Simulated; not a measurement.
Reaction (substitution at a C–Si bond): `C=C[SiH2]Cl` + `NCF` → `C=CNCF` + `[SiH3]Cl`

Isolated molecules relaxed with PBE0-D4/def2-TZVP; ΔE leaves out vibrations. CBS: MP2 limit from def2 TZ/QZ plus the TZ coupled-cluster correction, frozen cores. This one scheme is used for every species. One conformer a species, not always the lowest.

```json
{"species": "`C=C[SiH2]Cl`", "HF/CBS(def2) energy (Eh)": "-827.19666"}
{"species": "`NCF`", "HF/CBS(def2) energy (Eh)": "-194.17707"}
{"species": "`C=CNCF`", "HF/CBS(def2) energy (Eh)": "-271.08291"}
{"species": "`[SiH3]Cl`", "HF/CBS(def2) energy (Eh)": "-750.27352"}
```

(1) Work out ΔE.

Largest T1 diagnostic among the species: 0.012.

Results:

(1) ΔE = (-271.08291) + (-750.27352) − (-827.19666) − (-194.17707) = 0.01730 Eh = +10.9 kcal/mol. CCSD(T)/CBS gives +11.5 kcal/mol.

Wall-clock times of runs on species here: PBE0-D4/def2-TZVP vibrational analysis (3 runs), 13 s to 2.8 min each. They ran on 2 threads of Arm Neoverse V2 (where recorded). Some shared hosts; development build.
